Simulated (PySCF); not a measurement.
**How the method moves the HOMO and LUMO of `Cc1cnpc(C)c1`**

C6H8NP.
Z-matrix (Å and degrees, PBE0-D3(BJ)/def2-SVP geometry), rows numbered from 1:
```
C 
C   1  1.4997
C   2  1.4095  1  119.76
N   3  1.3158  2  126.14  1   178.56
P   4  1.6500  3  125.09  2     0.20
C   5  1.7459  4  103.83  3     0.09
C   6  1.5021  5  119.30  4   179.89
C   2  1.3964  1  120.62  3   179.06
H   1  1.0999  2  111.57  3   147.23
H   1  1.1033  2  110.93  3   -93.25
H   1  1.0996  2  111.42  3    26.13
H   3  1.1021  2  117.42  1    -1.67
H   7  1.1005  6  111.68  5    -2.74
H   7  1.1023  6  110.99  5   117.42
H   7  1.1021  6  111.16  5  -123.19
H   8  1.0987  2  117.32  1     1.56
```

Basis pcSseg-1 throughout (PySCF), one geometry. Isolated species at its PBE0-D3(BJ)/def2-SVP geometry, gas phase.

How do the orbital energies, the gap and the dipole change with the method?

```csv
method,kind,HOMO (eV),LUMO (eV),gap (eV),μ (D),SCF cycles
OPBE,GGA,-5.58,-2.40,3.19,3.62,18
LDA,LDA,-5.69,-2.63,3.06,3.67,17
BHandHLYP,global hybrid,-7.66,-0.69,6.97,3.66,13
CAM-B3LYP,range-separated hybrid,-8.08,-0.58,7.49,3.59,13
HF,Hartree–Fock,-8.60,1.65,10.25,3.83,13
LC-wPBE,range-separated hybrid,-9.31,0.31,9.62,3.69,15
```

The HOMO spans 3.73 eV, from OPBE down to LC-wPBE, and the gap runs from 3.06 eV (LDA) to 10.25 eV (HF). Over the methods OPBE (0 %), LDA (0 %), BHandHLYP (50 %), HF (100 %), a straight line through the gap against the share of exact exchange rises by 0.72 eV for each 10 % (correlation coefficient 0.999). The dipole ranges from 3.59 D (CAM-B3LYP) to 3.83 D (HF). This basis has no diffuse functions.

Wall-clock times with 16 atoms in the input: HF/pcSseg-1 NMR shielding, 16 s; BHandHLYP/pcSseg-1 NMR shielding, 30 s; LDA/pcSseg-1 NMR shielding, 35 s; OPBE/pcSseg-1 NMR shielding, 46 s; CAM-B3LYP/pcSseg-1 NMR shielding, 47 s; LC-wPBE/pcSseg-1 NMR shielding, 53 s. They ran on one thread (processor not recorded). This isn't a like-for-like benchmark.
